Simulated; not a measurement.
Hs I, configuration [Hg] 5f14 6p5 6d6 7s2 7p1 (not the ground configuration). Method: non-relativistic Kohn-Sham, LDA (Slater exchange, VWN5 correlation), spin-polarised, spherical densities, point nucleus; open shells are filled with parallel spins first (spin-orbit coupling, left out, can overturn this in heavy ions); relativity is left out, which matters for an element this heavy; computed with a radial shooting solver on a logarithmic mesh with Libxc functionals.

Unscreened Slater integrals over Kohn-Sham orbitals (cm^-1). They are taken over the spin-up orbitals.

integral    value
F0(7p,7p)   46975
F2(7p,7p)   25205
F0(7p,7s)   52117
G1(7p,7s)   33134
F0(7p,6d)   58547
F2(7p,6d)   17709
G1(7p,6d)  6853.9
G3(7p,6d)  5683.6
F0(7p,6p)   60018
F2(7p,6p)   12918
G0(7p,6p)  1943.8
G2(7p,6p)  2716.9
F0(7s,7s)   59955
F0(7s,6d)   71808
G2(7s,6d)   13310
F0(7s,6p)   74569
G1(7s,6p)  4664.8
F0(6d,6d)  108640
F2(6d,6d)   57925
F4(6d,6d)   38825
F0(6d,6p)  122000
F2(6d,6p)   62474
G1(6d,6p)   74971
G3(6d,6p)   47051
F0(6p,6p)  143100
F2(6p,6p)   78736

Derived for the open shells (J is the average intra-shell exchange parameter used in DFT+U). 6p: J = F2/5 = 15750 cm^-1. 6d: Racah B = F2/49 - 5 F4/441 = 742.0 cm^-1, C = 35 F4/441 = 3081 cm^-1, C/B = 4.15, F4/F2 = 0.670, J = (F2 + F4)/14 = 6911 cm^-1. 7p: J = F2/5 = 5041 cm^-1.

Time and hardware: the run behind this needed 0.23 s (wall time) on one thread (processor not recorded).
